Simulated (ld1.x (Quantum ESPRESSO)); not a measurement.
# PBEsol TM dataset for zirconium (Zr), scalar-relativistic all-electron reference.

ld1.x (Quantum ESPRESSO) 7.5 input, shortened:

```
&input
   title='Zr', zed=40., rel=1, dft='PBESOL', iswitch=3,
   config='[Kr] 4d2 4f-2 5s1.5 5p0.5'
 /
 &inputp
   pseudotype=2, tm=.true., lloc=-1, rcloc=1.85,
   nlcc=.true., new_core_ps=.true., rcore=0.95
 /
4
4S  1  0   2.00   0.00  1.10  1.10  0.0
4P  2  1   6.00   0.00  1.95  1.95  0.0
4D  3  2   2.00   0.00  2.40  2.40  0.0
4F  4  3  -2.00   0.10  2.25  2.25  0.0
 &test
   configts(1)='4s2 4p6 4d2 5s1.5 5p0.5'
 /
```

Occupied shells without a wave of their own: 5p, 5s. They enter only through the test configuration that unscreens the potential, and ld1.x also counts them in the model core charge.

All-electron outer shells of the reference configuration (PBEsol, scalar-relativistic, ld1.x):

```csv
shell,level (eV),outermost node (bohr),outermost maximum (bohr)
3p,-318.01,0.18,0.40
3d,-175.33,–,0.35
4s,-55.09,0.55,1.08
4p,-33.06,0.56,1.17
5s,-4.84,1.47,3.11
4d,-4.15,0.58,1.61
5p,-1.77,1.70,4.10
```

Calculated quality:

- Cutoffs needed: 80 Ry and 160 Ry (the cutoffs (Ry, on a coarse ladder) from which the occupation-weighted sum of valence levels, in a spherical-Bessel basis at the reference potential, stays within 10 and 1 mRy of its value at 400 Ry)
- Ghost test: no extra level below or beside the all-electron valence levels (s, p, d, f tested) (spherical-Bessel basis up to 400 Ry, 20 bohr box)
- Largest excitation error: -454 meV (all-electron minus pseudo) for 4s2 4p6 4d2 5s0 5p0, out of 7 test configurations

ld1.x takes every shell without a wave as core, so the model core holds the 5p, 5s electrons as well and exchange and correlation see them twice. This cancels in the reference configuration, but the file is broken for other ones, and its errors say nothing about a proper core correction.

Generation and tests took about 1.8 s on one core of a shared server CPU.
